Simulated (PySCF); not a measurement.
C4H7NSi, SMILES C1[SiH2]C=CCN=1. Heavy atoms are numbered as in [CH:1]1=[CH:2][SiH2:3][CH:4]=[N:5][CH2:6]1. Hydrogens are named by the atom that carries them.

Coordinates come from a PBE0-D3(BJ)/def2-SVP optimisation. The structure was generated by enumeration, and PubChem lists no compound with its InChIKey, so it may never have been made. One conformer was computed; it need not be the lowest.

Computed with CAM-B3LYP/def2-TZVP in PySCF.

ESP charges are fitted to the potential on shells at 1.4 to 2.0 van der Waals radii. Atomic charges (e), one atom of each kind:

```csv
atom,Mulliken,meta-Löwdin,IAO,ESP fit
C1 (CH),-0.16,-0.08,-0.11,-0.27
C2 (CH),-0.26,-0.39,-0.47,-0.22
Si3 (SiH2),0.30,0.61,0.77,0.19
C4 (CH),-0.18,-0.20,-0.25,0.32
N5,-0.17,-0.23,-0.25,-0.67
C6 (CH2),-0.07,-0.11,-0.16,0.56
H on C1,0.12,0.11,0.14,0.10
H on C2,0.13,0.12,0.15,0.15
H on Si3,-0.05,-0.11,-0.14,-0.07
H on C4,0.13,0.11,0.14,0.02
H on C6,0.13,0.13,0.16,-0.02
```

Computed Mayer and Wiberg (Löwdin basis) orders of the bonds:
```json
[
 {"bond": "C1–C2", "Mayer": "1.89", "Wiberg": "2.06"},
 {"bond": "C2–Si3", "Mayer": "0.99", "Wiberg": "1.13"},
 {"bond": "Si3–C4", "Mayer": "0.96", "Wiberg": "1.08"},
 {"bond": "C4–N5", "Mayer": "1.93", "Wiberg": "2.31"},
 {"bond": "C1–C6", "Mayer": "0.95", "Wiberg": "1.24"},
 {"bond": "N5–C6", "Mayer": "1.02", "Wiberg": "1.38"}
]
```
